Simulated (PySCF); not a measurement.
## What settings do to a single point of Er(Cp)3

The sound run of Er(Cp)3 (singlet in the valence; each metal's 4f electrons, 11 of them, lie in its core potential, out of spins and levels) uses PySCF 2.14.0, RKS PBE0, Er lcecp-1-SVP with ECP57, C def2-SVP, H def2-SVP; non-relativistic Hamiltonian with scalar-relativistic core potentials where named; density fitting; no spin-orbit coupling, grid (50, 194), threshold 1e-8 Eh and 55 cycles, at the relaxed geometry:

```xyz
31

Er    0.0000    0.0000    0.0000
C     2.4365   -1.2141    0.0000
C     2.4007   -0.3858   -1.1434
C     2.3912    0.9652   -0.7056
C     2.3912    0.9652    0.7056
C     2.4007   -0.3858    1.1434
H     2.4728   -2.3018    0.0000
H     2.4385   -0.7226   -2.1807
H     2.4058    1.8436   -1.3502
H     2.4058    1.8436    1.3502
H     2.4385   -0.7226    2.1807
C    -0.1668    2.7171    0.0000
C    -0.8662    2.2719   -1.1434
C    -2.0315    1.5882   -0.7056
C    -2.0315    1.5882    0.7056
C    -0.8662    2.2719    1.1434
H     0.7570    3.2924    0.0000
H    -0.5935    2.4731   -2.1807
H    -2.7995    1.1617   -1.3502
H    -2.7995    1.1617    1.3502
H    -0.5935    2.4731    2.1807
C    -2.2697   -1.5030    0.0000
C    -1.5344   -1.8861   -1.1434
C    -0.3597   -2.5534   -0.7056
C    -0.3597   -2.5534    0.7056
C    -1.5344   -1.8861    1.1434
H    -3.2298   -0.9906    0.0000
H    -1.8450   -1.7505   -2.1807
H     0.3937   -3.0053   -1.3502
H     0.3937   -3.0053    1.3502
H    -1.8450   -1.7505    2.1807
```

There Er1 has a Mulliken charge of 0.68 e and the dipole about the centre of mass is 0.00 D. Each run below changes one thing and starts from free metal ions and neutral atoms unless it says otherwise; with 55 cycles, smearing, a level shift and second-order steps follow where DIIS fails, and their cycles count. Energy shifts count from the sound run. On f atoms grids over 110 angular points are at least (60, 302).

```csv
change,outcome,cycles,energy shift (eV),largest force component (eV/Å),charge on Er1 (e),dipole about the centre of mass (D)
"grid (40, 110)",converged,9,-0.0126,0.02,0.69,0.01
"charge changed by +1, spin kept, limit 92 cycles",refused,–,–,–,–,–
"spin (2S) set to 1, limit 89 cycles",refused,–,–,–,–,–
all coordinates × 0.94,converged,9,4.80,3.17,0.47,0.00
```

(1) How does the run with this change end: threshold 1e-06?

Forces carry noise of the integration grid, about 0.01 to 0.03 eV/Å.

An lcecp potential fixes the number of 4f electrons, so in runs with it no electron can move into or out of that shell.

Results:

(1) outcome converged, cycles 7, energy shift (eV) 0.0000, largest force component (eV/Å) 0.01, charge on Er1 (e) 0.68, dipole about the centre of mass (D) 0.00.

Timing: 5 of the runs behind this (PySCF; inputs of 31 atoms) took 32 s to 5.5 min of wall time each (median 38 s), on 8 threads of Arm Neoverse V1. The hosts were shared with other jobs, which can slow a run.
